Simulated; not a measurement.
Input for B(F)2(OH)(NH3) (BF₂H₄NO), SMILES N.FB(F)O (of its parts, which are bonded in the computed structure), neutral, multiplicity 1, B3LYP-D3(BJ)/def2-SVP.

Input:
```yaml
crystal:
  periodic: [false, false, false]
  atoms:
    - {symbol: B, position_ang: [-0.18862684, 0.08742439, 0.14590438]}
    - {symbol: F, position_ang: [0.09578020, 1.41590740, 0.14890884]}
    - {symbol: F, position_ang: [0.23220353, -0.53870013, 1.28839474]}
    - {symbol: O, position_ang: [-1.40926492, -0.28848233, -0.36806144]}
    - {symbol: H, position_ang: [-1.82078573, -0.99776260, 0.12062959]}
    - {symbol: N, position_ang: [1.04221748, -0.47718074, -1.02205408]}
    - {symbol: H, position_ang: [1.22470919, -1.46581705, -0.89269640]}
    - {symbol: H, position_ang: [1.87854515, 0.06811749, -0.84169958]}
    - {symbol: H, position_ang: [0.68740898, -0.28840121, -1.95261758]}
basis:
  gaussian:
    orbitals: def2-SVP
hamiltonian:
  xc: b3lyp
  dispersion: d3bj
relax: {f_tol: 0.002, max_steps: 200}
```

Output:

```
[...]
the calculation of the forces begins
reference -9710.32904061 eV, -356.8480103448 hartree; 21, 21 occupied and 69, 69 virtual orbitals, 961 factors
relax step   8: F+E_penalty+E_count = -9710.54713269 eV  Δ(F+E_penalty+E_count) = -9.504e-3 eV  max|allowed force component| = 2.397e-1 eV/Å  Δτ_max = 0.0599 Å  (29 SCF iters, accepted)
these checks for a lower state are left out or cut short: starts, cluster_reference, orbital_swaps, neighbouring_geometries, increment
integrals: 0.04 GiB planned
961 factors; integrals over basis functions are off by at most 5.2e-4 eV
mean field: 0.33 GiB planned
mean field -9710.32657589 eV, -356.8479197683 hartree, gradient 1.2e-5 eV, S^2 0.000000; 0 other end points of the search recorded, 0 dependent functions left out
the calculation of the forces begins
reference -9710.32677334 eV, -356.8479270242 hartree; 21, 21 occupied and 69, 69 virtual orbitals, 961 factors
relax step   9: F+E_penalty+E_count = -9710.54454492 eV  Δ(F+E_penalty+E_count) = +2.588e-3 eV  max|allowed force component| = 7.390e-1 eV/Å  Δτ_max = 0.0842 Å  (29 SCF iters, rejected (line search))
these checks for a lower state are left out or cut short: starts, cluster_reference, orbital_swaps, neighbouring_geometries, increment
integrals: 0.04 GiB planned
961 factors; integrals over basis functions are off by at most 5.1e-4 eV
mean field: 0.33 GiB planned
mean field -9710.33467176 eV, -356.8482172861 hartree, gradient 7.5e-6 eV, S^2 0.000000; 0 other end points of the search recorded, 0 dependent functions left out
the calculation of the forces begins
reference -9710.33486850 eV, -356.8482245159 hartree; 21, 21 occupied and 69, 69 virtual orbitals, 961 factors
relax step  10: F+E_penalty+E_count = -9710.55286635 eV  Δ(F+E_penalty+E_count) = -5.734e-3 eV  max|allowed force component| = 1.136e-1 eV/Å  Δτ_max = 0.0421 Å  (29 SCF iters, accepted)
these checks for a lower state are left out or cut short: starts, cluster_reference, orbital_swaps, neighbouring_geometries, increment
integrals: 0.04 GiB planned
961 factors; integrals over basis functions are off by at most 5.1e-4 eV
mean field: 0.33 GiB planned
mean field -9710.34024747 eV, -356.8484221895 hartree, gradient 1.4e-5 eV, S^2 0.000000; 0 other end points of the search recorded, 0 dependent functions left out
the calculation of the forces begins
reference -9710.34044426 eV, -356.8484294215 hartree; 21, 21 occupied and 69, 69 virtual orbitals, 961 factors
relax step  11: F+E_penalty+E_count = -9710.55835731 eV  Δ(F+E_penalty+E_count) = -5.491e-3 eV  max|allowed force component| = 7.948e-2 eV/Å  Δτ_max = 0.1000 Å  (28 SCF iters, accepted)
these checks for a lower state are left out or cut short: starts, cluster_reference, orbital_swaps, neighbouring_geometries, increment
integrals: 0.04 GiB planned
961 factors; integrals over basis functions are off by at most 5.1e-4 eV
mean field: 0.33 GiB planned
mean field -9710.34278950 eV, -356.8485156074 hartree, gradient 1.1e-5 eV, S^2 0.000000; 0 other end points of the search recorded, 0 dependent functions left out
the calculation of the forces begins
reference -9710.34298604 eV, -356.8485228302 hartree; 21, 21 occupied and 69, 69 virtual orbitals, 961 factors
relax step  12: F+E_penalty+E_count = -9710.56092644 eV  Δ(F+E_penalty+E_count) = -2.569e-3 eV  max|allowed force component| = 1.759e-2 eV/Å  Δτ_max = 0.0709 Å  (29 SCF iters, accepted)
these checks for a lower state are left out or cut short: starts, cluster_reference, orbital_swaps, neighbouring_geometries, increment
integrals: 0.04 GiB planned
961 factors; integrals over basis functions are off by at most 5.1e-4 eV
mean field: 0.33 GiB planned
mean field evaluation 96: about -9710.3432 eV, gradient 6.2e-5 eV
mean field -9710.34316115 eV, -356.8485292652 hartree, gradient 7.0e-6 eV, S^2 0.000000; 0 other end points of the search recorded, 0 dependent functions left out
the calculation of the forces begins
reference -9710.34335744 eV, -356.8485364786 hartree; 21, 21 occupied and 69, 69 virtual orbitals, 961 factors
relax step  13: F+E_penalty+E_count = -9710.56132469 eV  Δ(F+E_penalty+E_count) = -3.982e-4 eV  max|allowed force component| = 1.395e-2 eV/Å  Δτ_max = 0.0257 Å  (30 SCF iters, accepted)
these checks for a lower state are left out or cut short: starts, cluster_reference, orbital_swaps, neighbouring_geometries, increment
integrals: 0.04 GiB planned
961 factors; integrals over basis functions are off by at most 5.1e-4 eV
mean field: 0.33 GiB planned
mean field -9710.34311528 eV, -356.8485275795 hartree, gradient 7.0e-6 eV, S^2 0.000000; 0 other end points of the search recorded, 0 dependent functions left out
the calculation of the forces begins
reference -9710.34331152 eV, -356.8485347912 hartree; 21, 21 occupied and 69, 69 virtual orbitals, 961 factors
relax step  14: F+E_penalty+E_count = -9710.56131354 eV  Δ(F+E_penalty+E_count) = +1.115e-5 eV  max|allowed force component| = 7.022e-2 eV/Å  Δτ_max = 0.0174 Å  (30 SCF iters, rejected (line search))
these checks for a lower state are left out or cut short: starts, cluster_reference, orbital_swaps, neighbouring_geometries, increment
integrals: 0.04 GiB planned
961 factors; integrals over basis functions are off by at most 5.1e-4 eV
mean field: 0.33 GiB planned
mean field -9710.34321972 eV, -356.8485314175 hartree, gradient 6.9e-6 eV, S^2 0.000000; 0 other end points of the search recorded, 0 dependent functions left out
the calculation of the forces begins
reference -9710.34341591 eV, -356.8485386276 hartree; 21, 21 occupied and 69, 69 virtual orbitals, 961 factors
relax step  15: F+E_penalty+E_count = -9710.56139769 eV  Δ(F+E_penalty+E_count) = -7.300e-5 eV  max|allowed force component| = 3.343e-3 eV/Å  Δτ_max = 0.0087 Å  (31 SCF iters, accepted)
these checks for a lower state are left out or cut short: starts, cluster_reference, orbital_swaps, neighbouring_geometries, increment
integrals: 0.04 GiB planned
961 factors; integrals over basis functions are off by at most 5.2e-4 eV
mean field: 0.33 GiB planned
mean field -9710.34324185 eV, -356.8485322308 hartree, gradient 6.9e-6 eV, S^2 0.000000; 0 other end points of the search recorded, 0 dependent functions left out
the calculation of the forces begins
reference -9710.34343790 eV, -356.8485394355 hartree; 21, 21 occupied and 69, 69 virtual orbitals, 961 factors
relax step  16: F+E_penalty+E_count = -9710.56141824 eV  Δ(F+E_penalty+E_count) = -2.055e-5 eV  max|allowed force component| = 2.368e-2 eV/Å  Δτ_max = 0.0108 Å  (30 SCF iters, accepted)
these checks for a lower state are left out or cut short: starts, cluster_reference, orbital_swaps, neighbouring_geometries, increment
integrals: 0.04 GiB planned
961 factors; integrals over basis functions are off by at most 5.2e-4 eV
mean field: 0.33 GiB planned
mean field -9710.34324039 eV, -356.8485321772 hartree, gradient 5.2e-5 eV, S^2 0.000000; 0 other end points of the search recorded, 0 dependent functions left out
the calculation of the forces begins
reference -9710.34343642 eV, -356.8485393812 hartree; 21, 21 occupied and 69, 69 virtual orbitals, 961 factors
relax step  17: F+E_penalty+E_count = -9710.56142768 eV  Δ(F+E_penalty+E_count) = -9.435e-6 eV  max|allowed force component| = 1.125e-2 eV/Å  Δτ_max = 0.0018 Å  (19 SCF iters, accepted)
these checks for a lower state are left out or cut short: starts, cluster_reference, orbital_swaps, neighbouring_geometries, increment
integrals: 0.04 GiB planned
961 factors; integrals over basis functions are off by at most 5.2e-4 eV
mean field: 0.33 GiB planned
mean field evaluation 128: about -9710.3433 eV, gradient 1.7e-4 eV
mean field -9710.34325169 eV, -356.8485325926 hartree, gradient 1.0e-5 eV, S^2 0.000000; 0 other end points of the search recorded, 0 dependent functions left out
the calculation of the forces begins
reference -9710.34344765 eV, -356.8485397940 hartree; 21, 21 occupied and 69, 69 virtual orbitals, 961 factors
relax step  18: F+E_penalty+E_count = -9710.56143662 eV  Δ(F+E_penalty+E_count) = -8.938e-6 eV  max|allowed force component| = 3.075e-4 eV/Å  Δτ_max = 0.0036 Å  (21 SCF iters, accepted)
these checks for a lower state are left out or cut short: starts, cluster_reference, orbital_swaps, neighbouring_geometries, increment
integrals: 0.04 GiB planned
961 factors; integrals over basis functions are off by at most 5.2e-4 eV
mean field: 0.33 GiB planned
mean field -9710.34325450 eV, -356.8485326957 hartree, gradient 6.9e-6 eV, S^2 0.000000; 0 other end points of the search recorded, 0 dependent functions left out
the calculation of the forces begins
reference -9710.34345034 eV, -356.8485398930 hartree; 21, 21 occupied and 69, 69 virtual orbitals, 961 factors
relax step  19: F+E_penalty+E_count = -9710.56144314 eV  Δ(F+E_penalty+E_count) = -6.525e-6 eV  max|allowed force component| = 5.577e-3 eV/Å  Δτ_max = 0.0074 Å  (31 SCF iters, accepted)
these checks for a lower state are left out or cut short: starts, cluster_reference, orbital_swaps, neighbouring_geometries, increment
integrals: 0.04 GiB planned
961 factors; integrals over basis functions are off by at most 5.2e-4 eV
mean field: 0.33 GiB planned
mean field -9710.34326176 eV, -356.8485329625 hartree, gradient 9.2e-6 eV, S^2 0.000000; 0 other end points of the search recorded, 0 dependent functions left out
the calculation of the forces begins
reference -9710.34345755 eV, -356.8485401576 hartree; 21, 21 occupied and 69, 69 virtual orbitals, 961 factors
relax step  20: F+E_penalty+E_count = -9710.56144616 eV  Δ(F+E_penalty+E_count) = -3.024e-6 eV  max|allowed force component| = 5.737e-3 eV/Å  Δτ_max = 0.0046 Å  (21 SCF iters, accepted)
these checks for a lower state are left out or cut short: starts, cluster_reference, orbital_swaps, neighbouring_geometries, increment
integrals: 0.04 GiB planned
961 factors; integrals over basis functions are off by at most 5.2e-4 eV
mean field: 0.33 GiB planned
mean field -9710.34326195 eV, -356.8485329696 hartree, gradient 8.6e-6 eV, S^2 0.000000; 0 other end points of the search recorded, 0 dependent functions left out
the calculation of the forces begins
reference -9710.34345770 eV, -356.8485401634 hartree; 21, 21 occupied and 69, 69 virtual orbitals, 961 factors
relax step  21: F+E_penalty+E_count = -9710.56144772 eV  Δ(F+E_penalty+E_count) = -1.559e-6 eV  max|allowed force component| = 1.739e-3 eV/Å  Δτ_max = 0.0042 Å  (21 SCF iters, accepted)
integrals: 0.04 GiB planned
961 factors; integrals over basis functions are off by at most 5.2e-4 eV
mean field: 0.33 GiB planned
mean field evaluation 160: about -9710.3433 eV, gradient 6.1e-2 eV
mean field -9710.34326195 eV, -356.8485329696 hartree, gradient 8.6e-6 eV, S^2 0.000000; 1 other end points of the search recorded, 0 dependent functions left out
the calculation of the forces begins
reference -9710.34345770 eV, -356.8485401634 hartree; 21, 21 occupied and 69, 69 virtual orbitals, 961 factors
Total energy: -9710.56164348 eV, -356.8565583426 hartree
Atom 0 at    -0.123117    -0.036587     0.125949 Å, force    -0.000265     0.000028     0.000502 eV/Å
Atom 1 at    -0.152541     1.348288     0.092722 Å, force     0.000581    -0.000795    -0.000167 eV/Å
Atom 2 at     0.393363    -0.504075     1.323703 Å, force     0.000022     0.000493    -0.000975 eV/Å
Atom 3 at    -1.257918    -0.704886    -0.376471 Å, force    -0.000877    -0.000615    -0.000677 eV/Å
Atom 4 at    -2.023497    -0.553782     0.189130 Å, force    -0.000491     0.000196     0.000570 eV/Å
Atom 5 at     1.047291    -0.442518    -1.003565 Å, force     0.001739     0.000223     0.000309 eV/Å
Atom 6 at     1.154320    -1.458608    -1.035761 Å, force    -0.000178     0.001113    -0.000015 eV/Å
Atom 7 at     1.944630    -0.017777    -0.760834 Å, force    -0.000489    -0.000456    -0.000633 eV/Å
Atom 8 at     0.759657    -0.114950    -1.928164 Å, force    -0.000043    -0.000187     0.001087 eV/Å
Dipole moment:     0.550525    -0.315202    -0.718619 e Å
```

The run converged.

Cost: about 60 core-seconds (a rough figure).
